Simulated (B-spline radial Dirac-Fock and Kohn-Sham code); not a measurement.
Compton profile of Sg⁹⁰⁺

System: the Sg⁹⁰⁺ ion, configuration [Ne] 3s2 3p4 (predicted ground configuration).

Input of the calculation (task.json; shells as n, l, electrons):

```json
{"items": [{
  "Z": 106,
  "q": 90,
  "cfg": [[1, 0, 2], [2, 0, 2], [2, 1, 6], [3, 0, 2], [3, 1, 4]],
  "A": 269,
  "rrms": 5.9666,
  "do": ["scatter"],
  "s": [0.0, 0.05, 0.1, 0.15, 0.2, 0.25, 0.3, 0.35, 0.4, 0.45, 0.5, 0.6, 0.7, 0.8, 0.9, 1.0, 1.1, 1.2, 1.4, 1.6, 1.8, 2.0, 2.5, 3.0, 3.5, 4.0, 5.0, 6.0],
  "pz": [0, 0.1, 0.2, 0.3, 0.4, 0.5, 0.6, 0.8, 1.0, 1.2, 1.4, 1.6, 1.8, 2.0, 2.5, 3.0, 4.0, 5.0, 7.0, 10.0, 15.0, 20.0, 30.0, 40.0, 60.0, 100.0],
  "hv_scatter": [1000, 5000, 10000, 17479.3, 20000, 50000, 200000, 500000]
}]}
```

Command: `python xray_run.py task.json out`

Level of theory: the impulse approximation on Dirac-Fock orbitals of the configuration average with a finite nucleus; a radial atomic solver. pz is in atomic units of momentum; subshell profiles are per electron, for a selection of subshells; open shells are spread over both j values by their weights.

```tsv
pz	J total	J 2s1/2	J 2p3/2	J 3p3/2
0	0.3201	0.0210	0.0127	0.0286
1	0.3192	0.0209	0.0127	0.0286
1.2	0.3188	0.0209	0.0127	0.0286
1.4	0.3183	0.0209	0.0127	0.0286
1.6	0.3178	0.0209	0.0127	0.0286
1.8	0.3172	0.0209	0.0127	0.0286
2	0.3165	0.0208	0.0127	0.0286
2.5	0.3146	0.0207	0.0127	0.0286
3	0.3122	0.0206	0.0127	0.0286
4	0.3061	0.0204	0.0127	0.0284
5	0.2985	0.0200	0.0127	0.0281
7	0.2790	0.0191	0.0127	0.0269
10	0.2424	0.0174	0.0125	0.0233
15	0.1785	0.0139	0.0121	0.0141
20	0.1303	0.0102	0.0111	0.00632
30	0.08055	0.00449	0.00814	0.00167
40	0.05311	0.00168	0.00512	0.00154
60	0.02297	0.000506	0.00163	0.000710
100	0.006626	0.000409	0.000171	7.47e-05
```

J(0) = 0.3201. The 3s1/2 subshell gives the largest part, 27 %.

Mean momentum ⟨p⟩ by subshell (a.u.): 1s1/2 152, 2s1/2 54.2, 2p1/2 69.0, 2p3/2 49.6, 3s1/2 27.8, 3p1/2 32.7, 3p3/2 27.1.
